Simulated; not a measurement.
Results of a calculation; reference values are marked as such.
Correlation energies from several functionals, in hartree. Species: Hg [Hg]; Ra [Rn] 7s2. Code: a radial shooting solver on a logarithmic mesh with Libxc functionals. Model: non-relativistic Kohn-Sham, exchange-only LDA, spin-polarised, spherical densities, point nucleus. Every spin shell is full or empty, so the densities are truly spherical. Functionals are evaluated on that one density, not self-consistently.

functional       Hg       Ra
PW92        -8.3188  -9.1798
PZ          -8.3257  -9.1910
Wigner      -4.3252  -4.7322
PBEsol      -5.4844  -6.0682
LYP         -4.3429  -4.7547
P86         -5.5063  -6.1050
PW91        -5.2536  -5.8158
AM05        -7.8373  -8.6592
OP (B88)    -4.2538  -4.6590
TPSS        -4.8970  -5.4216
revTPSS     -4.9400  -5.4697
r2SCAN      -4.9593  -5.4880

Run times: of two timed runs behind this, the shorter took 0.41 s of wall time and the longer 0.42 s, on one thread (processor not recorded).
